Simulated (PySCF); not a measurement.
Structure problem from calculated spectra and properties.

Formula: C5H12O2P2.

* Dipole: 1.25 D [PBE0/pcSseg-1]
* Rotational structure: rotational constants A, B, C: 2.969, 0.542, 0.483 GHz [GFN2-xTB]
* 13C NMR: chemical shifts (computed TMS as zero) by class: 188.9 (1 C), 52.4 (1 C), 33.0 (1 C), 16.9 (1 C), 16.5 (1 C) ppm [GIAO PBE0/pcSseg-1]
* NMR, other nuclei: isotropic shieldings of nuclei other than C and H, by class: -122 (1 O), 141 (1 O), 368 (1 P), 503 (1 P) ppm [GIAO PBE0/pcSseg-1]
* 1H NMR: chemical shifts (computed TMS as zero) by class: 3.97 (3 H), 2.82 (2 H), 2.24 (2 H), 2.04 (2 H), 1.54 (3 H) ppm [GIAO PBE0/pcSseg-1]

The electronic properties come from PySCF, for the isolated species, density fitting. Levels stand in brackets. One conformer (not necessarily the lowest) at the GFN2-xTB geometry, without solvent, vibrations or thermal averaging. GFN2-xTB frequencies show an imaginary mode (28i cm⁻¹), so this geometry is no minimum at that level. Each NMR value is the plain mean over a class of atoms that symmetry, rotation or inversion makes alike.

Problem. What is the compound? Reason from the data.

Solution. Numbering: `[CH3:1][O:2][C:3](=[O:4])[P:5]([CH3:6])[CH2:7][CH2:8][PH2:9]`. 5 carbons fall into 5 classes; from least to most shielded: carbonyl carbon [C3] (188.9 ppm), methoxy carbon [C1] (52.4 ppm), sp3 carbon bound to phosphorus [C7] (33.0 ppm), sp3 carbon bound to phosphorus [C6] (16.9 ppm), sp3 carbon bound to phosphorus [C8] (16.5 ppm). Hydrogen classes from least to most shielded: 3 H on a methoxy carbon, C1 (3.97 ppm, a mean of values up to 1.3 ppm apart in this geometry), 2 H on a phosphine phosphorus, P9 (2.82 ppm), 2 H on an sp3 carbon bound to phosphorus, C7 (2.24 ppm, a mean of values up to 1.3 ppm apart in this geometry), 2 H on an sp3 carbon bound to phosphorus, C8 (2.04 ppm, a mean of values up to 0.8 ppm apart in this geometry), 3 H on an sp3 carbon bound to phosphorus, C6 (1.54 ppm). The other shieldings belong to: -122 ppm, carbonyl oxygen [O4]; 141 ppm, oxygen singly bound to a carbonyl carbon [O2]; 368 ppm, phosphine phosphorus [P5]; 503 ppm, phosphine phosphorus [P9]. The optimised geometry has point group C1 and is an asymmetric top. Structure: `C(P(C(OC)=O)C)CP`. Computed isomers that give other values at the same levels: `O=P1(CP)CCOCC1` (13C chemical shifts (computed TMS as zero) by class: 68.0 (2 C), 34.0 (2 C), 20.5 (1 C) ppm); `COC[P@@H](=O)/C=C/PC` (13C chemical shifts (computed TMS as zero) by class: 163.0 (1 C), 134.4 (1 C), 76.2 (1 C), 63.6 (1 C), 7.4 (1 C) ppm). The assignments are read from this structure; whether some other isomer fits the data as well wasn't checked.

Time and hardware: 3 timed runs behind this (PBE0/pcSseg-1 NMR shielding; inputs of 21 atoms) took 38 s to 2.9 min of wall time each, on one thread of Arm Neoverse V1 or Arm Neoverse V2 (where recorded). Some hosts were shared with other jobs, which can slow a run.
